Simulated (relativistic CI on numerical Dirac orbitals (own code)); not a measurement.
# Line list: Electric-dipole lines, Ac LXI

Calculated at this level of theory: Dirac-Coulomb-Breit CI, KLI orbitals optimised for each configuration, model QED (radiative potential, 1s self-energy scaled to tabulated hydrogen-like ionisation energies), unscaled Slater integrals (own radial code, finite nucleus).

Configurations in the expansion (outside the closed core [Ar]): 3d10 4s, 3d10 4p, 3d10 4d, 3d10 4f, 3d10 5s, 3d10 5p, 3d10 5d, 3d10 5f, 3d10 5g, 3d9 4p2, 3d10 6s, 3d9 4s2, 3d8 4s 4p2, 3d10 6p, 3d9 4p 4d, 3d10 6d, 3d10 6f, 3d9 4p 4f, 3d9 4s 4p, 3d8 4s 4d2, 3d9 4d2, 3d10 7s, 3d9 4d 4f, 3d8 4s 4f2, 3d9 4s 4d, 3d9 4f2, 3d10 8s, 3d9 4s 4f, 3d8 4s2 4p, 3d9 4s 5s, 3d8 4s2 4d, 3d9 4s 5p, 3d8 4s2 4f, 3d9 4s 5d, 3d8 4s 4p 4d, 3d9 4s 5f. Levels of other configurations are missing.

| λ vac (nm) | Lower | Upper | A (s⁻¹) | log gf | S velocity/length |
| --- | --- | --- | --- | --- | --- |
| 0.35016 | 3d10 4p 2P°_1/2 [2] | 3d9 4p 4f 2P_1/2 [270] | 9.30e+14 | 0.53 | 0.95 |
| 0.35018 | 3d10 4s 2S_1/2 [1] | 3d9 4s 4f 2P°_3/2 [229] | 8.02e+14 | 0.77 | 0.99 |
| 0.35027 | 3d10 4s 2S_1/2 [1] | 3d9 4s 4f 2P°_1/2 [226] | 8.52e+14 | 0.50 | 0.99 |
| 0.35059 | 3d10 4p 2P°_1/2 [2] | 3d9 4p 4f 2D_3/2 [269] | 9.37e+14 | 0.84 | 0.96 |
| 0.36433 | 3d10 4p 2P°_3/2 [3] | 3d9 4d2 2D_5/2 [361] | 7.96e+13 | -0.02 | 0.93 |
| 0.36438 | 3d10 4p 2P°_3/2 [3] | 3d9 4d2 2P_3/2 [360] | 2.67e+14 | 0.33 | 0.94 |
| 0.36505 | 3d10 4s 2S_1/2 [1] | 3d9 4s 4f 2P°_1/2 [155] | 4.87e+14 | 0.29 | 0.99 |
| 0.36514 | 3d10 4p 2P°_3/2 [3] | 3d9 4p 4f 4P_1/2 [355] | 3.65e+14 | 0.16 | 0.95 |
| 0.36519 | 3d10 4s 2S_1/2 [1] | 3d9 4s 4f 2P°_3/2 [154] | 4.63e+14 | 0.57 | 0.99 |
| 0.36545 | 3d10 4p 2P°_1/2 [2] | 3d9 4p 4f 2P_1/2 [220] | 5.28e+14 | 0.33 | 0.95 |
| 0.36545 | 3d10 4p 2P°_1/2 [2] | 3d9 4p 4f 2D_3/2 [219] | 5.15e+14 | 0.62 | 0.95 |
| 0.36551 | 3d10 4p 2P°_3/2 [3] | 3d9 4p 4f 2D_5/2 [354] | 4.05e+14 | 0.69 | 0.96 |
| 0.36618 | 3d10 4p 2P°_3/2 [3] | 3d9 4d2 2P_3/2 [353] | 2.12e+14 | 0.23 | 0.97 |
| 0.60099 | 3d10 4d 2D_5/2 [5] | 3d10 6f 2F°_7/2 [29] | 2.19e+13 | -0.02 | 0.95 |
| 0.78879 | 3d10 4p 2P°_3/2 [3] | 3d10 5d 2D_5/2 [12] | 1.86e+13 | 0.02 | 1.02 |
| 0.84623 | 3d10 4d 2D_3/2 [4] | 3d10 5f 2F°_5/2 [13] | 3.37e+13 | 0.34 | 0.99 |
| 0.87420 | 3d10 4d 2D_5/2 [5] | 3d10 5f 2F°_7/2 [14] | 3.65e+13 | 0.52 | 0.99 |
| 0.98603 | 3d10 4f 2F°_5/2 [6] | 3d10 5g 2G_7/2 [15] | 6.26e+13 | 0.86 | 0.97 |
| 0.99582 | 3d10 4f 2F°_7/2 [7] | 3d10 5g 2G_9/2 [16] | 6.42e+13 | 0.98 | 0.97 |
| 1.6083 | 3d10 5d 2D_3/2 [11] | 3d10 6f 2F°_5/2 [28] | 7.83e+12 | 0.26 | 0.99 |
| 1.6556 | 3d10 5d 2D_5/2 [12] | 3d10 6f 2F°_7/2 [29] | 8.76e+12 | 0.46 | 0.99 |
| 2.5848 | 3d9 4p2 2D_5/2 [30] | 3d9 4p 4d 2D°_5/2 [93] | 4.44e+12 | 0.43 | 1.01 |
| 2.6045 | 3d9 4p2 2D_5/2 [30] | 3d9 4p 4d 2F°_7/2 [92] | 4.28e+12 | 0.54 | 1.02 |
| 2.6108 | 3d9 4s 4p 2F°_5/2 [32] | 3d9 4s 4d 4G_7/2 [97] | 4.10e+12 | 0.53 | 1.02 |
| 2.6148 | 3d9 4s 4p 2F°_7/2 [22] | 3d9 4s 4d 4G_9/2 [64] | 4.10e+12 | 0.62 | 1.02 |
| 2.6276 | 3d10 4p 2P°_1/2 [2] | 3d10 4d 2D_3/2 [4] | 3.12e+12 | 0.11 | 1.02 |
| 2.9595 | 3d9 4s2 2D_5/2 [17] | 3d9 4s 4p 2D°_5/2 [42] | 3.18e+12 | 0.40 | 0.88 |
| 2.9781 | 3d9 4s2 2D_5/2 [17] | 3d9 4s 4p 2P°_3/2 [41] | 3.16e+12 | 0.23 | 0.90 |
| 2.9829 | 3d9 4s2 2D_3/2 [25] | 3d9 4s 4p 2F°_5/2 [58] | 3.11e+12 | 0.40 | 0.88 |
| 2.9877 | 3d9 4s2 2D_5/2 [17] | 3d9 4s 4p 2F°_7/2 [40] | 3.12e+12 | 0.52 | 0.88 |
| 3.0143 | 3d9 4s 4d 4G_9/2 [64] | 3d9 4p 4d 2H°_11/2 [185] | 3.26e+12 | 0.73 | 1.02 |
| 3.0255 | 3d10 4s 2S_1/2 [1] | 3d10 4p 2P°_3/2 [3] | 2.18e+12 | 0.08 | 0.96 |
| 3.0961 | 3d9 4s 4p 2F°_7/2 [40] | 3d9 4p2 4F_9/2 [113] | 2.53e+12 | 0.56 | 1.01 |
| 4.6216 | 3d10 4d 2D_3/2 [4] | 3d10 4f 2F°_5/2 [6] | 5.23e+11 | 0.00 | 1.00 |
| 4.8112 | 3d10 4p 2P°_3/2 [3] | 3d10 4d 2D_5/2 [5] | 6.59e+11 | 0.14 | 1.02 |
| 5.4243 | 3d10 4d 2D_5/2 [5] | 3d10 4f 2F°_7/2 [7] | 3.49e+11 | 0.09 | 1.00 |
| 5.4962 | 3d10 5p 2P°_1/2 [9] | 3d10 5d 2D_3/2 [11] | 1.01e+12 | 0.26 | 1.01 |
| 6.3290 | 3d10 5s 2S_1/2 [8] | 3d10 5p 2P°_3/2 [10] | 6.67e+11 | 0.20 | 1.00 |
| 9.8971 | 3d10 6p 2P°_1/2 [19] | 3d10 6d 2D_3/2 [26] | 3.87e+11 | 0.36 | 1.01 |
| 9.9479 | 3d10 5p 2P°_3/2 [10] | 3d10 5d 2D_5/2 [12] | 2.19e+11 | 0.29 | 1.00 |
| 10.129 | 3d10 5d 2D_3/2 [11] | 3d10 5f 2F°_5/2 [13] | 1.81e+11 | 0.22 | 1.00 |
| 11.392 | 3d10 6s 2S_1/2 [18] | 3d10 6p 2P°_3/2 [21] | 2.53e+11 | 0.29 | 1.00 |
| 11.907 | 3d10 5d 2D_5/2 [12] | 3d10 5f 2F°_7/2 [14] | 1.20e+11 | 0.31 | 1.00 |
| 17.794 | 3d10 6p 2P°_3/2 [21] | 3d10 6d 2D_5/2 [27] | 8.62e+10 | 0.39 | 1.01 |
| 21.705 | 3d10 6d 2D_5/2 [27] | 3d10 6f 2F°_7/2 [29] | 4.83e+10 | 0.44 | 1.00 |

Terms are leading LS components. Brackets give the number of a level in order of energy, since labels repeat. The list gives strong lines, with weight on those to low levels, among the lowest 400 of 3396 levels, so that lines to higher ones, which can be the strongest, are missing. Levels whose partners in the same complex of configurations lie outside the list can be far off, and so can their lines. Rates are taken at the computed energies, electric ones in the length gauge. A velocity-to-length ratio far from 1 marks an uncertain rate.

At this charge energies of transitions that change n are usually good to better than 1 %, and those within a shell (Δn = 0) to a few per cent.

Question: From the table, what is the radiative lifetime of 3d10 6f 2F°_7/2?

Answer: The listed rates from this level add up to about 3.07e+13 s⁻¹, 99 % of its decay; with all channels τ = 3.21e-14 s.

LS names give the leading component of a level, which can be under half, so a name can repeat, a term be missing and a line seem to break the LS rules.

Cost: the run behind this took 5.4 s of wall time on one thread (processor not recorded).
